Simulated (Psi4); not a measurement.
BiF2 (SMILES [F][Bi][F]), doublet, geometry from GFN2-xTB (such geometries of metal compounds can be far from the true shape) (the spin is typed, not shown lowest) (core potentials on Bi).

Here is a job for Psi4.
```
memory 2 GB

molecule {
0 2
Bi    0.21676949    0.09744039    0.08784468
F    -1.13429517    0.71672105   -1.36595467
F    -0.86480123   -1.61533800    0.55583154
}

set {
  basis def2-svp
  reference uks
  scf_type pk
  puream true
  d_convergence 1e-8
  dft_radial_points 99
  dft_spherical_points 590
}

energy('b97m-v')
print_variables()
```

Task: Estimate the nuclear repulsion energy that B97M-V/def2-SVP run with Psi4 returns for this input.

Result: 119.5034 Eh

Task: Predict the total energy from B97M-V/def2-SVP.

Result: -414.0960 Eh

These values belong to the state on which the SCF converged, which isn't shown to be the lowest.
